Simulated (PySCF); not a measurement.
BFH5NO2Si, SMILES OB(O)N[SiH2]F. Atoms are numbered in the order given.

```xyz
11

Si     1.3751     0.2581     0.1701
F      2.5187    -0.9023     0.0818
N     -0.1260    -0.5623    -0.1141
B     -1.4039     0.0665    -0.1187
O     -2.5251    -0.6887    -0.3561
O     -1.4055     1.4244     0.1232
H      1.4547     0.8623     1.5245
H      1.6874     1.2707    -0.8709
H     -0.0940    -1.5618    -0.2918
H     -3.3580    -0.2062    -0.3473
H     -2.2633     1.8594     0.1240
```
Charge 0, spin multiplicity 1.

The structure is a stationary point at B3LYP-D3(BJ)/def2-SVP. The structure was generated by enumeration, and PubChem lists no compound with its InChIKey, so it may never have been made. The values are those of a single conformer.

Method: PBE/def2-TZVP run with PySCF.

ESP charges are fitted to the potential on shells at 1.4 to 2.0 van der Waals radii. Atomic charges (e):

```csv
atom,Löwdin,meta-Löwdin,ESP fit,IAO,Mulliken
Si1,0.16,1.01,0.50,1.18,0.51
F2,-0.01,-0.49,-0.26,-0.53,-0.31
N3,?,-0.60,-0.60,-0.74,-0.35
B4,?,0.42,0.57,0.50,0.25
O5,0.19,-0.52,-0.65,-0.55,-0.39
O6,0.19,-0.53,-0.62,-0.56,-0.41
H7,-0.04,-0.12,-0.06,-0.16,-0.05
H8,-0.04,-0.12,-0.06,-0.16,-0.05
H9,?,0.26,0.36,0.29,0.22
H10,?,0.34,0.41,0.36,0.30
H11,?,0.34,0.40,0.36,0.30
```

**Question.** Some entries are withheld; supply them. (The exact figures need the calculation; the answer reports its results.)

**Answer.** 
- N3, Löwdin: 0.06
- B4, Löwdin: -1.11
- H9, Löwdin: 0.21
- H10, Löwdin: 0.20
- H11, Löwdin: 0.20

**Question.** Give the Mayer and Wiberg (Löwdin basis) orders of the bonds. (An estimate is asked for; the answer gives what the named calculation found.)

**Answer.** 
```csv
bond,Mayer,Wiberg
Si1–F2,1.11,1.71
Si1–N3,1.10,1.30
N3–B4,1.24,1.63
B4–O5,1.33,1.96
B4–O6,1.29,1.92
Si1–H7,0.92,0.93
Si1–H8,0.92,0.93
N3–H9,0.89,0.83
O5–H10,0.88,0.96
O6–H11,0.89,0.96
```
